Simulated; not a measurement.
Task: Db+, configuration [Rn] 5f14 6d2 7s2 (the NIST ground configuration). All-electron calculation, Dirac Kohn-Sham, exchange-only PBE, spin-unpolarised, spherical densities, finite nucleus; open shells fill j = l - 1/2 first; Fermi nuclear charge, rms radius 5.96 fm (estimated from 0.836 A^(1/3) + 0.57 fm). Program: a radial shooting solver on a logarithmic mesh with Libxc functionals. Some entries of the table are withheld. Estimate them.

orbital,occ.,eigenvalue (hartree),<r> (bohr),r(max) (bohr)
1s1/2,2,(1),0.01106,0.006218
2s1/2,2,-1166.544,0.04547,0.03911
2p1/2,2,-1132.723,0.03592,0.02654
2p3/2,4,-854.4699,0.04810,0.03734
3s1/2,2,-306.6491,0.1195,0.1116
3p1/2,2,-290.5362,0.1111,0.1021
3p3/2,4,-224.2627,0.1328,0.1232
3d3/2,4,(2),(3),0.09369
3d5/2,6,(4),(5),0.09903
4s1/2,2,-84.22635,0.2570,0.2470
4p1/2,2,-76.54854,0.2531,(6)
4p3/2,4,-58.16923,0.2937,(7)
4d3/2,4,-46.13144,0.2861,0.2671
4d5/2,6,-42.97451,0.2974,0.2777
4f5/2,6,-27.11950,0.2781,0.2295
4f7/2,8,-26.21793,0.2835,0.2340
5s1/2,2,-20.36069,0.5162,0.4976
5p1/2,2,-17.07433,(8),0.5050
5p3/2,4,-12.10428,(9),0.5815
5d3/2,4,(10),0.6599,0.6089
5d5/2,6,(11),0.6872,0.6319
6s1/2,2,-3.31371,1.114,1.025
6p1/2,2,-2.27000,1.221,1.096
6p3/2,4,-1.43754,1.488,1.310
5f5/2,6,-1.17197,0.8889,0.7160
5f7/2,8,-1.04960,0.9156,0.7312
7s1/2,2,-0.45496,2.965,2.568
6d3/2,2,-0.37604,2.250,1.739
6d5/2,0,-0.32894,2.432,1.860
7p1/2,0,-0.27608,3.711,3.122
7p3/2,0,-0.20990,4.539,3.904

Result: 
(1) 1s1/2 eigenvalue (hartree): -5919.719
(2) 3d3/2 eigenvalue (hartree): -198.9970
(3) 3d3/2 <r> (bohr): 0.1136
(4) 3d5/2 eigenvalue (hartree): -186.7983
(5) 3d5/2 <r> (bohr): 0.1197
(6) 4p1/2 r(max) (bohr): 0.2417
(7) 4p3/2 r(max) (bohr): 0.2809
(8) 5p1/2 <r> (bohr): 0.5284
(9) 5p3/2 <r> (bohr): 0.6119
(10) 5d3/2 eigenvalue (hartree): -7.30736
(11) 5d5/2 eigenvalue (hartree): -6.58335

The calculation behind this took 0.24 s (wall time) on one thread (processor not recorded).
